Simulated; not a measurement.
Results of a calculation; reference values are marked as such.
Coulomb parameter of the 5f shell of the einsteinium ion Es2+ in the model configuration [Rn] 5f9.5 6d1.5, as a second difference U = [E(n + 1) + E(n - 1) - 2 E(n)] / (1)^2 with all orbitals relaxed. "Bare": the charge of the atom changes with n. "Screened": the 6d shell takes up the change at fixed total charge, which measures U(5f,5f) + U(6d,6d) - 2 U(5f,6d). Code: a radial shooting solver on a logarithmic mesh with Libxc functionals. Model: scalar-relativistic Kohn-Sham, SCAN, spin-unpolarised, spherical densities, finite nucleus; meta-GGA in the generalised Kohn-Sham scheme; Fermi nuclear charge, rms radius 5.85 fm (estimated from 0.836 A^(1/3) + 0.57 fm).

start: configuration [Rn] 5f9.5 6d1.5; E - E(n) (eV) 0.000
bare +1: configuration [Rn] 5f10.5 6d1.5; E - E(n) (eV) -18.869
bare -1: configuration [Rn] 5f8.5 6d1.5; E - E(n) (eV) 33.259
screened +1: configuration [Rn] 5f10.5 6d0.5; E - E(n) (eV) -8.936
screened -1: configuration [Rn] 5f8.5 6d2.5; E - E(n) (eV) 12.008

U(bare) = 14.390 eV, U(screened by 6d) = 3.071 eV, against the Slater integral F0(5f,5f) = 22.880 eV with frozen orbitals.

Time and hardware: 5 timed runs behind this took 0.15 to 0.17 s of wall time each (median 0.16 s), on one thread (processor not recorded).
